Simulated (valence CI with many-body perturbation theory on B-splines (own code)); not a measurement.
Forbidden lines of Lv84+

Level of theory: configuration interaction combined with many-body perturbation theory (CI+MBPT): four valence electrons over a frozen Dirac-Fock core [Ar] 3d10, a basis of 11 s, 11 p, 10 d, 8 f, 5 g, 2 h functions for each j, with the one-electron correlation potential Σ1, the two-electron term Σ2, the three-electron term Σ3, Breit, model QED; selected CI, second order for the rest, scaled by the run's own slope (own B-spline code, finite nucleus).

No measured spectrum was set against this ion. As an estimate, large intervals hold to a few tenths of a per cent, small ones and those within an open d or f shell to about a per cent. Among the levels kept, up to 450 cm⁻¹ of a level comes from second order outside the variational space, and about a tenth of that is noise between levels of different J, which matters for small intervals. The list stops below the first excitations out of the core. The start configuration was taken from a lighter ion of the sequence.

Lines 1 to 19 of 19 in falling wavelength, among levels below 27465 × 10³ cm⁻¹, chosen from the decays that carry over 1 % of a level's rate. Wavelengths and rates use the calculated energies. Electric multipoles are in the length gauge with retardation, E1 and E2 with the static RPA response of the core. M1 uses the relativistic operator with retardation. S is in atomic units (e²a₀⁴ for E2 and M2, e²a₀⁶ for E3), for M1 in squared Bohr magnetons. Weak lines are less certain than strong ones. Lines between different terms over intervals too small for the method are left out, as are lines whose strength nearly cancels.

Levels are named by their leading jj configuration (3d3/2^4 stands for four electrons in 3d with j = 3/2), which in mixed levels can hold well under half, so a name can repeat and another be missing. Letters in brackets count levels of one name in rising energy.

| λ vac (nm) | Upper | Lower | Type | A (s⁻¹) | S (a.u.) |
| --- | --- | --- | --- | --- | --- |
| 1.087 | (4s 4p1/2 4p3/2 4d5/2) J=4 [a] | (4s 4p1/2^2 4d5/2) J=3 | M1 | 6.50e+09 | 2.78e+00 |
| 1.068 | (4s 4p1/2 4p3/2 4d5/2) J=5 | (4s 4p1/2^2 4d5/2) J=3 | E2 | 2.71e+09 | 3.71e-03 |
| 1.063 | (4s^2 4p3/2 4d5/2) J=4 | (4s^2 4p1/2 4d5/2) J=3 | M1 | 6.22e+09 | 2.50e+00 |
| 1.063 | (4s^2 4p3/2 4d5/2) J=4 | (4s^2 4p1/2 4d5/2) J=3 | E2 | 1.19e+09 | 1.30e-03 |
| 1.061 | (4s^2 4p3/2 4d5/2) J=4 | (4s^2 4p1/2 4d5/2) J=2 | E2 | 2.21e+09 | 2.38e-03 |
| 1.057 | (4s 4p1/2 4p3/2 4d3/2) J=4 | (4s 4p1/2^2 4d3/2) J=2 | E2 | 3.00e+09 | 3.18e-03 |
| 1.054 | (4s^2 4p1/2 4p3/2) J=1 | (4s^2 4p1/2^2) J=0 | M1 | 8.19e+09 | 1.07e+00 |
| 1.048 | (4s^2 4p1/2 4p3/2) J=2 | (4s^2 4p1/2^2) J=0 | E2 | 2.92e+09 | 1.65e-03 |
| 1.048 | (4s^2 4p3/2^2) J=2 | (4s^2 4p1/2 4p3/2) J=2 | M1 | 6.22e+09 | 1.33e+00 |
| 1.048 | (4s^2 4p3/2^2) J=2 | (4s^2 4p1/2 4p3/2) J=2 | E2 | 5.27e+09 | 2.97e-03 |
| 1.042 | (4s^2 4p3/2^2) J=2 | (4s^2 4p1/2 4p3/2) J=1 | M1 | 6.24e+09 | 1.31e+00 |
| 1.042 | (4s^2 4p3/2^2) J=2 | (4s^2 4p1/2 4p3/2) J=1 | E2 | 2.34e+09 | 1.28e-03 |
| 1.033 | (4s^2 4p3/2^2) J=0 | (4s^2 4p1/2 4p3/2) J=2 | E2 | 7.75e+09 | 8.14e-04 |
| 1.027 | (4s^2 4p3/2^2) J=0 | (4s^2 4p1/2 4p3/2) J=1 | M1 | 1.30e+10 | 5.20e-01 |
| 0.7263 | (4s 4p1/2 4p3/2 4d3/2) J=4 | (4s^2 4p1/2 4p3/2) J=2 | E2 | 1.70e+10 | 2.76e-03 |
| 0.7221 | (4s 4p1/2^2 4d3/2) J=2 | (4s^2 4p1/2^2) J=0 | E2 | 1.98e+10 | 1.73e-03 |
| 0.6419 | (4s 4p1/2 4p3/2 4d5/2) J=1 [a] | (4s^2 4p1/2 4p3/2) J=1 | E2 | 4.33e+10 | 1.27e-03 |
| 0.6387 | (4s 4p1/2^2 4d5/2) J=2 | (4s^2 4p1/2^2) J=0 | E2 | 5.37e+10 | 2.55e-03 |
| 0.6061 | (4s^2 4p1/2 4f5/2) J=2 | (4s^2 4p1/2^2) J=0 | E2 | 6.02e+10 | 2.20e-03 |

Cost: the calculation behind this took 2.3 min on one thread of AMD EPYC 7R43 (Zen 3). The host was shared, so the time is rough.
